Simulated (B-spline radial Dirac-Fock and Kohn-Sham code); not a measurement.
Subshell cross sections of Cm⁵⁺, photon energy 111 eV

System: curium as Cm⁵⁺ in the configuration 1s2 2s2 2p6 3s2 3p6 3d10 4s2 4p6 4d10 4f14 5s2 5p6 5d10 5f5 6s2 6p6.

Method: Dirac-Hartree-Slater photoionisation with all multipoles and Dirac-Fock thresholds. Computed with a radial B-spline solver. The asymmetry parameter β is from the dipole term alone. Kinetic energies are from the vacuum level. Open shells are spread statistically over j, without multiplet splitting.

```csv
subshell,electrons,binding (eV),kinetic (eV),σ (kb),β
5f5/2,2.14,69.63,41.37,2270,0.46
5f7/2,2.86,68.09,42.91,2770,0.50
6p1/2,2,94.40,16.60,360,1.71
6p3/2,4,79.75,31.25,318,0.13
```

Branching ratios of the spin-orbit partners (statistical value in brackets): 5f 1.22 (1.33), 6p 0.88 (2.00).

At such low photon energies correlation between channels can change these cross sections by tens of per cent.
